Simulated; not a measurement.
Reactions of C2H8OSi2, SMILES `OC([SiH3])=C[SiH3]`.

Computed with an electronic-structure code on PBE0-D4/def2-TZVP structures; ΔE is electronic, products minus reactants. CBS: MP2 limit from def2 TZ/QZ plus the TZ coupled-cluster correction, frozen cores. Double bonds are as drawn, so ΔE can hold a change between cis and trans. def2 core potentials past Kr. For Sn outer-core shells are correlated without core-valence functions, which leaves a few kJ/mol of doubt a bond. One conformer a species, not always the lowest.

Q: Order these by ΔE at CCSD(T)/CBS, lowest first. (Estimate.)
A. `O/C([SiH3])=C/[SiH3]` + `[OH][SnH2][Cl]` → `[SiH3][O][SnH2][Cl]` + `C=C(O)[SiH3]`
B. `O/C([SiH3])=C/[SiH3]` + `[CH3][Al]([OH])[SiH3]` → `[CH3][Al]([SiH3])[O][SiH3]` + `O/C=C/[SiH3]`
C. `O/C([SiH3])=C/[SiH3]` → `CC1(O)[SiH2][SiH2]1`
D. `O/C([SiH3])=C/[SiH3]` + `CC1(Cl)C=C1` → `[SiH3]C1(Cl)C=C1` + `C/C=C(\O)[SiH3]`
E. `O/C([SiH3])=C/[SiH3]` → `CC[Si]O[SiH3]`
F. `O/C([SiH3])=C/[SiH3]` + `COB(N)O` → `COB(N)O[SiH3]` + `O/C=C/[SiH3]`
G. `O/C([SiH3])=C/[SiH3]` + `OCBCl` → `OCB[SiH3]` + `O/C(Cl)=C/[SiH3]`

A: E (-49.1 kcal/mol), B (-29.8 kcal/mol), F (-25.1 kcal/mol), A (-23.1 kcal/mol), D (+3.2 kcal/mol), C (+18.1 kcal/mol), G (+39.2 kcal/mol).

Largest T1 diagnostic: 0.013, for `O/C([SiH3])=C/[SiH3]`.

Wall times of runs on species here: PBE0-D4/def2-TZVP vibrational analysis (13 runs), 55 s to 3.4 min each. They ran on 2 to 4 threads of various AMD EPYC, Arm Neoverse and Intel Xeon processors (where recorded). Some shared hosts; development build.
